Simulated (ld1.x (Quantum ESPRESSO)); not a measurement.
**Pseudopotential generation for praseodymium: TM, PBE, scalar-relativistic.**

praseodymium (Pr), norm-conserving Troullier–Martins (Kleinman–Bylander form), made with ld1.x (Quantum ESPRESSO) 7.5 (PBE, scalar-relativistic). Core [Kr] 4d10, reference 4f3 5s2 5p6 5d0 6s2 6p0. Waves: 5p (bound): rc 2.30 bohr; 5d (bound, empty): rc 3.95 bohr; 4f (bound): rc 1.20 bohr; 5s (bound): rc 1.60 bohr. Local part: the s channel. Core correction: a·sin(br)/r model core, default radius (core density twice the valence density).

Occupied shells without a wave of their own: 6s. They enter only through the test configuration that unscreens the potential, and ld1.x also counts them in the model core charge.

All-electron outer shells of the reference configuration (PBE, scalar-relativistic, ld1.x):

```tsv
shell	level (eV)	outermost node (bohr)	outermost maximum (bohr)
4p	-215.23	0.32	0.60
4d	-110.50	0.30	0.64
5s	-39.03	0.74	1.35
5p	-21.47	0.79	1.53
6s	-3.46	1.81	3.85
5d	-2.02	0.91	2.28
4f	-1.25	–	0.69
6p	-1.24	2.18	5.13
```

Task: Is a potential produced?

Result: No. ld1.x (Quantum ESPRESSO) 7.5 stopped with "run_pseudo: Errors in PS-KS equation": the pseudo-atom solver did not find the valence states with the expected number of nodes, which is the usual sign of a ghost state.

Time and hardware: the run behind this lasted 0.63 s of wall time on one thread (processor not recorded).
